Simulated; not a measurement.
Reactions of CH₅FSeSi (`C[Se][SiH2]F`).

Calculated with an electronic-structure code (gas phase, PBE0-D4/def2-TZVP geometries, no zero-point term in ΔE). CBS: MP2 limit from def2 TZ/QZ plus the TZ coupled-cluster correction, frozen cores. This one scheme is used for every species, atoms too. DFT in def2-TZVPP. Open shells (•) are unrestricted, without spin–orbit coupling. For Se outer-core shells are correlated without core-valence functions, so the limit isn't a true one: a few kJ/mol of doubt a bond, and 10 to 20 or more in all where bonds break to atoms. Scalar relativity is left out up to krypton. One conformer a species, not always the lowest.

| reaction | CCSD(T)/CBS(def2) (kJ/mol) |
| --- | --- |
| `C[Se][SiH2]F` + `N[SiH](O)F` → `O[SiH](F)N[SiH2]F` + `C[SeH]` | ? |
| `C[Se][SiH2]F` + CH₃OH → `CO[SiH2][Se]C` + H–F | 26 |
| `C[Se][SiH2]F` + `B[Se]C` → `C[Se][SiH2][Se]C` + `BF` | 17 |
| `C[Se][SiH2]F` + `C[SeH]` → `C[Se][SiH2][Se]C` + H–F | ? |
| `C[Se][SiH2]F` + `OCO` → `OCO[SiH2]F` + `C[SeH]` | -46 |
| `C[Se][SiH2]F` + H₂S → `C[Se][SiH2]S` + H–F | 59 |
| `C[Se][SiH2]F` + `CNC=O` → `CN(C)C=O` + `F[SiH2][SeH]` | ? |
| `C[Se][SiH2]F` → `[CH2]` (triplet) + `F[SiH2][SeH]` | 421 |
| `C[Se][SiH2]F` → H• + `C[Se][SiH]F`• | 399 |

(1) Fill in the missing values. (Best estimate.)

Largest T1 diagnostic: 0.015, for `CNC=O`.

Results:

(1) Computed: `C[Se][SiH2]F` + `N[SiH](O)F` → `O[SiH](F)N[SiH2]F` + `C[SeH]`: -16.2 kJ/mol; `C[Se][SiH2]F` + `C[SeH]` → `C[Se][SiH2][Se]C` + H–F: +54.4 kJ/mol; `C[Se][SiH2]F` + `CNC=O` → `CN(C)C=O` + `F[SiH2][SeH]`: +3.7 kJ/mol.

Wall-clock times of runs on species here (2 to 13 atoms): PBE0-D4/def2-TZVPP single point (19 runs), 0.15 to 8.5 s each on 2 to 4 threads, plus one NVIDIA H100 GPU for 3 of the runs; PBE0-D4/def2-TZVP vibrational analysis (13 runs), 1.2 s to 4 min each on 2 to 4 threads. They ran on various AMD EPYC and Arm Neoverse processors (where recorded). Some hosts and some GPUs were shared with other jobs. The program was a development build.
